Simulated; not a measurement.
Values are calculated unless marked as measured or tabulated.
Problem. The radon ion Rn2+, 84 electrons, occupied as [Hg] 6p4 (the NIST ground configuration). Code: a radial shooting solver on a logarithmic mesh with Libxc functionals. Model: scalar-relativistic Kohn-Sham, PBEsol, spin-polarised, spherical densities, finite nucleus; open shells are filled with parallel spins first (spin-orbit coupling, left out, can overturn this in heavy ions); Fermi nuclear charge, rms radius 5.6915 fm. Some entries of the table are withheld. Estimate them.

orbital,occ.,eigenvalue (hartree),<r> (bohr),r(max) (bohr)
1s up,1,-3621.249,0.01505,0.009131
1s down,1,-3621.248,0.01505,0.009131
2s up,1,-660.1090,0.06327,0.05344
2s down,1,-660.1082,0.06327,0.05344
2p up,3,-560.1908,0.05801,0.04491
2p down,3,-560.1894,0.05801,0.04491
3s up,1,-162.4481,0.1632,0.1508
3s down,1,-162.4470,0.1632,0.1508
3p up,3,-134.1801,0.1660,0.1519
3p down,3,-134.1788,0.1660,0.1519
3d up,5,-107.0137,0.1506,0.1239
3d down,5,-107.0125,0.1506,0.1239
4s up,1,-39.27035,0.3568,0.3375
4s down,1,-39.26849,0.3568,0.3376
4p up,3,-30.00967,0.3818,0.3578
4p down,3,-30.00767,0.3818,0.3578
4d up,5,-19.81486,0.3988,0.3622
4d down,5,-19.81263,0.3988,0.3622
4f up,7,-8.70055,0.4072,0.3206
4f down,7,-8.69811,0.4071,0.3206
5s up,1,-8.13600,0.7687,0.7195
5s down,1,-8.13088,0.7687,0.7196
5p up,3,-5.42747,0.8704,0.8004
5p down,3,-5.42227,0.8700,0.8005
5d up,5,(1),1.075,0.9349
5d down,5,(2),1.071,0.9344
6s up,1,(3),1.810,1.633
6s down,1,(4),1.799,1.621
6p up,3,-0.94286,2.236,1.984
6p down,1,-0.88761,2.245,1.974

Solution. 
(1) 5d up eigenvalue (hartree): -2.43131
(2) 5d down eigenvalue (hartree): -2.42067
(3) 6s up eigenvalue (hartree): -1.51235
(4) 6s down eigenvalue (hartree): -1.46442

Time and hardware: the calculation behind this took 0.28 s of wall time on one thread (processor not recorded).
